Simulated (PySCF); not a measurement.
Trends in electronic spectra. The calculation used TDDFT CAM-B3LYP/def2-SVPD, vertical, gas phase, core orbitals frozen in the response in PySCF. Geometries: PBE0-D3(BJ)/def2-SVP; one conformer of each isolated species. Triplets are in the Tamm–Dancoff approximation. 'Strongest' means the level of largest summed f among the lowest 10 singlets; it needn't be the same kind of state in each.

Question: Rank by computed energy of the strongest computed level, highest first.
A. `[O-][N+](=O)c1cccc(c1)C`
B. `Sc1ccsc1`
C. `CC#CBOC(F)(F)F`
D. `N#CC(C#N)=C(C#N)C#N`
E. `FC(C(OCC)=O)(F)F`

Answer: C (8.07 eV), E (7.90 eV), A (7.34 eV), B (6.94 eV), D (4.52 eV).

| SMILES | strongest (eV) | T1 (eV) | f (S1) | f (strongest) | α (au) | S1 mainly |
| --- | --- | --- | --- | --- | --- | --- |
| CC#CBOC(F)(F)F | 8.07 | 4.18 | 0.001 | 0.80 | 69.2 | H→L (97%) |
| CCOC(=O)C(F)(F)F | 7.90 | 5.18 | 0.001 | 0.12 | 58.3 | H→L (95%) |
| Cc1cccc([N+](=O)[O-])c1 | 7.34 | 3.41 | 0.000 | 0.37 | 98.2 | H-2→L (90%) |
| Sc1ccsc1 | 6.94 | 3.73 | 0.071 | 0.14 | 84.2 | H→L (73%) |
| N#CC(C#N)=C(C#N)C#N | 4.52 | 2.35 | 0.414 | 0.41 | 92.1 | H→L (96%) |

H and L stand for HOMO and LUMO.

- `CC#CBOC(F)(F)F`: Löwdin shares by element: HOMO carbon 84% or more, boron 6%; LUMO carbon 36% or more, boron 34%, oxygen 13% (atoms not listed hold the other 17%).
- `CCOC(=O)C(F)(F)F`: S1 has the pattern of n→π* at C=O.
- `Cc1cccc([N+](=O)[O-])c1`: Löwdin shares by element: HOMO carbon 67% or more (atoms not listed hold the other 33%); LUMO oxygen 38%, nitrogen 24%, carbon 9% or more (atoms not listed hold the other 30%).
- `Sc1ccsc1`: Löwdin shares by element: HOMO sulfur 51%, carbon 32% or more (atoms not listed hold the other 17%); LUMO carbon 55% or more, sulfur 23% or more (atoms not listed hold the other 22%).
- `N#CC(C#N)=C(C#N)C#N`: Löwdin shares by element: HOMO carbon 30% or more, nitrogen 22% or more (atoms not listed hold the other 48%); LUMO carbon 42% or more, nitrogen 17% or more (atoms not listed hold the other 41%).

Cost: 5 timed runs behind this (TDDFT CAM-B3LYP/def2-SVPD; inputs of 10 to 17 atoms) needed 1.8 to 5.5 min of wall time each (median 3.4 min), on one thread of AMD EPYC 9R45 or Arm Neoverse N1 (where recorded). Some hosts were shared with other jobs, which can slow a run.
